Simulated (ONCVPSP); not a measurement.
Ra: excitation energies, all-electron against ONCV

```
Element                 : Ra
Generator               : ONCVPSP 4.0.1
Type                    : optimised norm-conserving Vanderbilt (ONCV)
Functional              : PBE
Relativity              : scalar-relativistic
Frozen core             : [Xe] 4f14 5d10
Valence charge          : 10
Reference configuration : 6s2 6p6 (charge +2)
Partial waves           : 6s: rc 2.25 bohr, ncon 4, nbas 8, qcut 4 1/bohr, 2 projectors, debl 3.8 Ha; 6p: rc 2.25 bohr, ncon 4, nbas 7, qcut 2.9 1/bohr, 2 projectors, debl 2.7 Ha; d scattering state at 0.13 Ha: rc 1.90 bohr, ncon 4, nbas 8, qcut 5.1 1/bohr, 3 projectors, debl 0.9 Ha
Local potential         : polynomial inside 1.75 bohr (lpopt 5, dvloc0 4 Ha)
Core correction         : Teter function, fcfact 2.5, rcfact 1.05
```

In the d channel the program set the typed energies aside and used 0.050, 0.950, 1.850 Ha.

Energies are relative to the spin-unpolarised reference configuration 6s2 6p6; without spin polarisation the order of configurations can differ from experiment. Not all tests gave a result: 1 of 4 tests not solved or not reliable.

```
valence configuration  charge  ΔE all-electron (eV)  error AE − PS (meV)
          6s2 6p6 7s2       0               -15.593                  +21
          6s2 6p6 7s1      +1               -10.147                  +14
        6s2 6p6 7s1.5    +0.5               -13.423                  +18
```

Note: ghosts flagged at negative energy: d at -82.4 eV (a further GHOST(-) flag falls on a real empty level of the atom); GHOST(+) flagged for s at 110.7 eV. A true bound ghost makes a file unfit for plane-wave use.

The ONCVPSP run behind this took 4.8 s of wall time on one thread (processor not recorded).
